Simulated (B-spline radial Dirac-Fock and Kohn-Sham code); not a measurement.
**X-ray emission lines of At⁴⁴⁺**

System: the At⁴⁴⁺ ion, [Kr] 4d5.

Method: Dirac-Fock energy differences between relaxed states, corrected for Breit and QED terms. Computed with a radial finite-basis atomic code. A line energy is the difference of two single-hole energies; the list is a selection of electric-dipole transitions between resolved j subshells. The model has no electron correlation.

| line | energy (keV) | wavelength (Å) |
| --- | --- | --- |
| K-N3 | 95.317 | 0.13008 |
| K-N2 | 95.129 | 0.13033 |
| K-M3 | 92.373 | 0.13422 |
| K-M2 | 91.772 | 0.13510 |
| K-L3 | 81.512 | 0.15211 |
| K-L2 | 78.941 | 0.15706 |
| L1-N3 | 17.086 | 0.72567 |
| L1-N2 | 16.898 | 0.73372 |
| L2-N1 | 16.044 | 0.77278 |
| L1-M3 | 14.142 | 0.87674 |
| L2-M4 | 13.929 | 0.89011 |
| L1-M2 | 13.541 | 0.91561 |
| L3-N1 | 13.473 | 0.92024 |
| L2-M1 | 12.518 | 0.99043 |
| L3-M5 | 11.483 | 1.0797 |
| L3-M4 | 11.358 | 1.0916 |
| L3-M1 | 9.9474 | 1.2464 |
| M5-N3 | 2.3222 | 5.3390 |
| M4-N2 | 2.2593 | 5.4877 |
